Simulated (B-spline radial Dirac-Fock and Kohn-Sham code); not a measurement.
Photoabsorption cross section of Ra²⁺ by shell

System: radium as Ra²⁺, [Xe] 4f14 5d10 6s2 6p6.

The run's input, task.json:

```json
{"items": [{
  "Z": 88,
  "q": 2,
  "cfg": [[1, 0, 2], [2, 0, 2], [2, 1, 6], [3, 0, 2], [3, 1, 6], [3, 2, 10], [4, 0, 2], [4, 1, 6], [4, 2, 10], [4, 3, 14], [5, 0, 2], [5, 1, 6], [5, 2, 10], [6, 0, 2], [6, 1, 6]],
  "A": 226,
  "rrms": 5.7211,
  "do": ["binding", "quiet", "photo", "scan"],
  "hv": [100, 120.0, 150, 400, 708.0, 800, 919.0, 1080.0, 1253.6, 2984.4, 3690.0, 53900.0, 67200.0, 100000, 150000, 182000.0]
}]}
```

Launch: `python xray_run.py task.json out`

The computed values come from a radial atomic solver: Dirac-Hartree-Slater photoionisation with all multipoles and Dirac-Fock thresholds.

Computed thresholds (eV): K 103929.9, L1 19259.6, L2 18504.9, L3 15465.5, M1 4850.4, M2 4511.0, M3 3812.7, M4 3271.4, M5 3128.7, N1 1236.3, N2 1085.2, N3 905.9, N4 662.4, N5 629.1, N6 308.0, N7 300.0, O1 278.2, O2 220.0, O3 181.0, O4 93.27, O5 87.68, P1 54.94, P2 37.39, P3 31.22.

```csv
photon energy (eV),total (b),K (%),L (%),M (%),N (%),O (%),P (%)
100,1.013e+07,–,–,–,–,96.0,4.0
120,4.516e+06,–,–,–,–,94.0,6.0
150,1.561e+06,–,–,–,–,88.6,11.4
400,3.721e+06,–,–,–,87.1,11.7,1.2
708,3.775e+06,–,–,–,92.0,7.5,0.6
800,3.162e+06,–,–,–,91.6,7.8,0.6
919,2.692e+06,–,–,–,91.7,7.8,0.6
1080,2.024e+06,–,–,–,91.0,8.4,0.6
1253.6,1.584e+06,–,–,–,90.7,8.7,0.6
2984.4,251400,–,–,–,86.7,12.4,0.9
3690,535000,–,–,71.1,24.8,3.8,0.3
53900,2768,–,75.6,18.4,4.8,1.1,0.2
67200,1525,–,75.7,18.3,4.8,1.1,0.2
100000,517.2,–,75.8,18.2,4.8,1.1,0.2
150000,796.8,78.5,16.3,3.9,1.0,0.2,0.0
182000,482.0,79.0,16.0,3.8,1.0,0.2,0.0
```

Question: With what power of the photon energy does the total fall between 150000 and 182000 eV?

Answer: As E^-2.60. The non-relativistic Born limit for an s electron far above threshold is E^-3.5; near threshold and at relativistic energies the fall is slower.
